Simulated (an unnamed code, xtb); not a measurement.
One start relaxed at several levels (xtb for GFN2-xTB, else the unnamed code in def2-TZVP; correlated levels with the program's default frozen cores; the unnamed code runs restricted): C2H3FSi (intended: SMILES FC#C[SiH3]), flat 2D drawing taken as the geometry.

```xyz
7

F      0.1752    -2.4421     2.2416
C      0.0986    -1.3745     1.2617
C      0.0220    -0.3071     0.2819
Si    -0.0546     0.7605    -0.6980
H     -1.4508     1.0138    -0.3129
H      1.3417     0.5071    -1.0831
H     -0.1322     1.8422    -1.6909
```
Charge 0, spin multiplicity 1.

MP2 started from a stationary point reached with PBE0/def2-TZVP. The start has about C2v symmetry, which a relaxation tends to keep; saddle points are then followed down their imaginary modes, and whether a run stops on one can hang on numerical noise. Bonds are judged by distance (1.2 times the sum of covalent radii, 1.32 for bridging hydrogen, 1.5 where pieces are held stiffly; atoms across a flat four-ring of two O, N, S or halogen bridges, and doubly bridged s-block atoms, are not joined).

| level | first stationary point | lowering from it (kcal/mol) | final structure | point group | C–C bonds (Å) | C–F bonds (Å) | C–Si bonds (Å) | lowest mode (cm⁻¹) | rough cost (core-s, shared machine) |
|---|---|---|---|---|---|---|---|---|---|
| GFN2-xTB | minimum | 0.0 | same bonds | C3v | 1.200 | 1.290 | 1.849 | 135 | - |
| PBE | first-order saddle, 1530i cm⁻¹ | 76.4 | same bonds | C3v | 1.216 | 1.281 | 1.821 | 140 | 100 |
| PBE0 | first-order saddle, 1520i cm⁻¹ | 79.8 | same bonds | C3v | 1.203 | 1.267 | 1.817 | 147 | 200 |
| MP2 | first-order saddle, 1501i cm⁻¹ | 83.1 | same bonds | C3v | ___ | ___ | ___ | ___ | 600 (from a pre-relaxed start) |

Problem. Estimate the withheld MP2 entries.

Solution. 
- MP2, C–C bonds (Å): 1.218
- MP2, C–F bonds (Å): 1.277
- MP2, C–Si bonds (Å): 1.822
- MP2, lowest mode (cm⁻¹): 139

GFN2-xTB: The run left the plane of its flat start without a push: numerical noise or an electronic solution of lower symmetry broke it.
PBE, PBE0, MP2: The flat start keeps silicon planar at the saddle; the large drop is the energy released as its four bonds become tetrahedral.
